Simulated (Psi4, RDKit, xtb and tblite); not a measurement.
Internal rotation in SMILES C(C)(CCc1cccs1)(C)C. Scanned: dihedral C5–C6–C7–S11; all other coordinates were relaxed at GFN2-xTB. Points at φ and −φ are mirror images. Heavy atoms are numbered in the order of the SMILES CC(C)(C)CCc1cccs1, hydrogens after them in the order of the atoms that carry them; the mirror image has the same energies with the sign of each dihedral reversed.

Methods: UFF // GFN2-xTB (RDKit); GFN2-xTB (xtb and tblite); MMFF94 // GFN2-xTB (RDKit); PBE-D3(BJ)/def2-SVP // GFN2-xTB (Psi4).

Energies relative to the lowest point of each profile, in eV; the last columns give the difference from PBE-D3(BJ):

| φ / ° | UFF | GFN2-xTB | MMFF94 | PBE-D3(BJ)/def2-SVP | UFF − PBE-D3(BJ)/def2-SVP | GFN2-xTB − PBE-D3(BJ)/def2-SVP | MMFF94 − PBE-D3(BJ)/def2-SVP |
|---|---|---|---|---|---|---|---|
| -160 | 0.119 | 0.047 | 0.064 | 0.027 | 0.092 | 0.020 | 0.037 |
| -140 | 0.074 | 0.044 | 0.044 | 0.034 | 0.040 | 0.010 | 0.010 |
| -120 | 0.024 | 0.029 | 0.017 | 0.027 | -0.003 | 0.002 | -0.009 |
| -100 | 0.000 | 0.011 | 0.000 | 0.013 | -0.013 | -0.002 | -0.013 |
| -80 | 0.010 | 0.000 | 0.008 | 0.002 | 0.008 | -0.002 | 0.006 |
| -60 | 0.046 | 0.002 | 0.055 | 0.000 | 0.046 | 0.002 | 0.055 |
| -40 | 0.089 | 0.016 | 0.125 | 0.011 | 0.079 | 0.006 | 0.114 |
| -20 | 0.120 | 0.032 | 0.179 | 0.030 | 0.091 | 0.002 | 0.149 |
| 0 | 0.129 | 0.039 | 0.197 | 0.039 | 0.090 | 0.000 | 0.158 |
| 20 | 0.120 | 0.032 | 0.179 | 0.030 | 0.091 | 0.002 | 0.149 |
| 40 | 0.089 | 0.016 | 0.125 | 0.011 | 0.079 | 0.006 | 0.114 |
| 60 | 0.046 | 0.002 | 0.055 | 0.000 | 0.046 | 0.002 | 0.055 |
| 80 | 0.010 | 0.000 | 0.008 | 0.002 | 0.008 | -0.002 | 0.006 |
| 100 | 0.000 | 0.011 | 0.000 | 0.013 | -0.013 | -0.002 | -0.013 |
| 120 | 0.024 | 0.029 | 0.017 | 0.027 | -0.003 | 0.002 | -0.009 |
| 140 | 0.074 | 0.044 | 0.044 | 0.034 | 0.040 | 0.010 | 0.010 |
| 160 | 0.119 | 0.047 | 0.064 | 0.027 | 0.092 | 0.020 | 0.037 |
| 180 | 0.137 | 0.047 | 0.069 | 0.021 | 0.116 | 0.026 | 0.048 |

UFF is furthest from PBE-D3(BJ)/def2-SVP at 180 (0.116 eV, above); its mean absolute difference over the points is 0.053 eV.

GFN2-xTB is furthest from PBE-D3(BJ)/def2-SVP at 180 (0.026 eV, above); its mean absolute difference over the points is 0.006 eV.

MMFF94 is furthest from PBE-D3(BJ)/def2-SVP at 0 (0.158 eV, above); its mean absolute difference over the points is 0.055 eV.
